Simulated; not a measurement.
Values are calculated unless marked as measured or tabulated.
Be, 4 electrons, occupied as [He] 2s2.

Level of theory: scalar-relativistic Kohn-Sham, PBE, spin-polarised, spherical densities, finite nucleus; Fermi nuclear charge, rms radius 2.519 fm (a radial shooting solver on a logarithmic mesh with Libxc functionals).

Energy parts (hartree):
total: -14.63287
kinetic: 14.56669
electron-nucleus: -33.65034
Hartree: 7.17052
exchange-correlation: -2.71975

Orbitals (lengths in bohr, moments of r in powers of bohr; <r^-3> diverges for s and p1/2; r(90%) holds 90 % of the orbital's charge):
| orbital | occ. | eigenvalue (hartree) | <r^-3> | r(90%) | <r^4> | <1/r> |
|---|---|---|---|---|---|---|
| 1s | 2 | -3.90326 | - | 0.760 | 0.1582 | 3.662 |
| 2s | 2 | -0.20615 | - | 4.14 | 127.2 | 0.5440 |
| 2p | 0 | -0.07417 | 0.2769 | 5.48 | 406.5 | 0.4194 |

The highest occupied level is 2s at -5.610 eV. The electron density at the nucleus is 36.02 e/bohr^3 (large components only). Summed over all electrons, <r^2> = 16.77 bohr^2, which gives a Langevin (diamagnetic) susceptibility term of -13.3 x 10^-6 cm^3/mol.

The run behind this took 0.1 s (wall time) on one thread (processor not recorded).
